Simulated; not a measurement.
Program: an electronic-structure code. Geometries: PBE0-D4/def2-TZVP. ΔE: electronic, gas phase. CCSD(T)/CBS adds triple-zeta CCSD(T) − MP2 to the extrapolated MP2 energy (def2 sets, frozen cores). Functionals use def2-TZVPP. Each species was taken in one conformer, which may not be the lowest.

Consider the ligand exchange at a B–C bond: `BC(F)BC` + `CCNC` → `BN(C)CC` + `CBCF`.

(1) Is it downhill or uphill in electronic energy at CCSD(T)/CBS, and by how much? (Best estimate.)

(2) What do these levels give: PBE0-D4, B2PLYP, r2SCAN, PBE0, HF/def2-TZVPP, SCS-MP2/def2-TZVPP? (Estimate.)

Largest T1 diagnostic among the species: 0.012.

## Answers

(1) The program gave: Downhill: ΔE = -1.44 eV.

(2) The program gave: PBE0-D4 -1.40, B2PLYP -1.44, r2SCAN -1.39, PBE0 -1.38, HF/def2-TZVPP -1.33, SCS-MP2/def2-TZVPP -1.47 eV.

In def2-TZVPP, CCSD(T) changes the Hartree–Fock value by −0.12 eV (the triples alone add −0.02 eV) and MP2 changes it by −0.15 eV.

Wall times of runs on species here: CCSD(T)/def2-TZVPP single point (4 runs), 57 s to 14 min each. They ran on 2 to 4 threads of various Arm Neoverse and Intel Xeon processors (where recorded). Some shared hosts; development build.
